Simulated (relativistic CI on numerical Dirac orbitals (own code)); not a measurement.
Inner-shell lines of As21+

Computed by Dirac-Coulomb-Breit CI, KLI orbitals optimised for each configuration, QED by a radiative potential, valence Slater integrals scaled by 0.85 (own radial code, finite nucleus).

CI space (outside the closed core 1s2 2p6): 2s2.3s2, 2s.3s2.3p, 2s.3s2.4p, 2s2.3s.3p, 2s.3s.3p2, 2s.3s.3p.4p. Levels of other configurations are missing.

The table holds the strongest lines. The upper levels have an inner-shell vacancy. Auger decay, open to those above the ionisation limit, is not computed, and radiative decays to configurations outside the model are missing too. Absolute energies can be off by a few tenths of a per cent, so close lines can change order. LS names give the leading component, which can be well under half, for lower levels too. Brackets number the levels in order of energy.

```csv
E (eV),Upper,Lower,A (s⁻¹),gA (s⁻¹)
1553.23,2s.3s.3p2 3S_1 [19],2s2.3s.3p 1P°_1 [5],2.32e+12,6.97e+12
1553.31,2s.3s.3p2 3P_1 [14],2s2.3s.3p 3P°_2 [4],8.82e+12,2.65e+13
1554.20,2s.3s2.3p 3P°_1 [7],2s2.3s2 1S_0 [1],4.76e+12,1.43e+13
1555.40,2s.3s.3p2 1D_2 [21],2s2.3s.3p 1P°_1 [5],7.96e+12,3.98e+13
1556.55,2s.3s.3p2 3P_0 [13],2s2.3s.3p 3P°_1 [3],2.66e+13,2.66e+13
1556.80,2s.3s.3p2 3P_2 [15],2s2.3s.3p 3P°_2 [4],1.27e+13,6.33e+13
1559.50,2s.3s.3p2 3P_1 [14],2s2.3s.3p 3P°_1 [3],6.27e+12,1.88e+13
1561.39,2s.3s.3p2 3P_1 [22],2s2.3s.3p 1P°_1 [5],4.87e+12,1.46e+13
1561.54,2s.3s.3p2 3P_1 [14],2s2.3s.3p 3P°_0 [2],1.23e+13,3.69e+13
1562.99,2s.3s.3p2 3P_2 [15],2s2.3s.3p 3P°_1 [3],1.29e+13,6.44e+13
1563.36,2s.3s.3p2 3D_2 [17],2s2.3s.3p 3P°_2 [4],8.81e+12,4.40e+13
1563.67,2s.3s.3p2 3D_3 [18],2s2.3s.3p 3P°_2 [4],1.00e+13,7.00e+13
1564.15,2s.3s2.3p 1P°_1 [9],2s2.3s2 1S_0 [1],1.68e+13,5.03e+13
1564.96,2s.3s.3p2 1P_1 [23],2s2.3s.3p 1P°_1 [5],2.47e+13,7.41e+13
1567.32,2s.3s.3p2 1S_0 [25],2s2.3s.3p 1P°_1 [5],7.03e+12,7.03e+12
1568.31,2s.3s.3p2 3D_1 [16],2s2.3s.3p 3P°_1 [3],6.39e+12,1.92e+13
1569.41,2s.3s.3p2 3S_1 [19],2s2.3s.3p 3P°_2 [4],4.34e+12,1.30e+13
1569.55,2s.3s.3p2 3D_2 [17],2s2.3s.3p 3P°_1 [3],2.24e+12,1.12e+13
1570.34,2s.3s.3p2 3D_1 [16],2s2.3s.3p 3P°_0 [2],3.65e+12,1.10e+13
1571.57,2s.3s.3p2 1D_2 [21],2s2.3s.3p 3P°_2 [4],2.30e+12,1.15e+13
1575.60,2s.3s.3p2 3S_1 [19],2s2.3s.3p 3P°_1 [3],2.51e+12,7.54e+12
1577.57,2s.3s.3p2 3P_1 [22],2s2.3s.3p 3P°_2 [4],4.79e+12,1.44e+13
1964.02,2s.3s.3p.4p 5P_3 [41],2s2.3s.3p 3P°_2 [4],9.60e+11,6.72e+12
1966.44,2s.3s.3p.4p 3P_2 [44],2s2.3s.3p 3P°_2 [4],3.10e+12,1.55e+13
1967.37,2s.3s.3p.4p 3P_1 [36],2s2.3s.3p 3P°_0 [2],4.88e+12,1.46e+13
1967.66,2s.3s.3p.4p 3D_2 [38],2s2.3s.3p 3P°_1 [3],3.64e+12,1.82e+13
1967.97,2s.3s.3p.4p 3D_1 [39],2s2.3s.3p 3P°_1 [3],5.72e+12,1.72e+13
1968.13,2s.3s.3p.4p 3D_3 [46],2s2.3s.3p 3P°_2 [4],5.42e+12,3.80e+13
1969.38,2s.3s.3p.4p 3P_2 [60],2s2.3s.3p 1P°_1 [5],2.79e+12,1.40e+13
1969.92,2s.3s.3p.4p 1P_1 [61],2s2.3s.3p 1P°_1 [5],4.24e+12,1.27e+13
1970.85,2s.3s.3p.4p 3P_1 [50],2s2.3s.3p 3P°_2 [4],5.75e+12,1.73e+13
1971.59,2s.3s.3p.4p 3P_2 [51],2s2.3s.3p 3P°_2 [4],2.39e+12,1.20e+13
1971.80,2s.3s.3p.4p 1D_2 [63],2s2.3s.3p 1P°_1 [5],3.63e+12,1.82e+13
1973.00,2s.3s.3p.4p 3D_3 [52],2s2.3s.3p 3P°_2 [4],1.42e+12,9.94e+12
1973.59,2s.3s2.4p 1P°_1 [29],2s2.3s2 1S_0 [1],6.52e+12,1.96e+13
```

The calculation behind this needed 0.32 s (wall time) on one thread (processor not recorded).
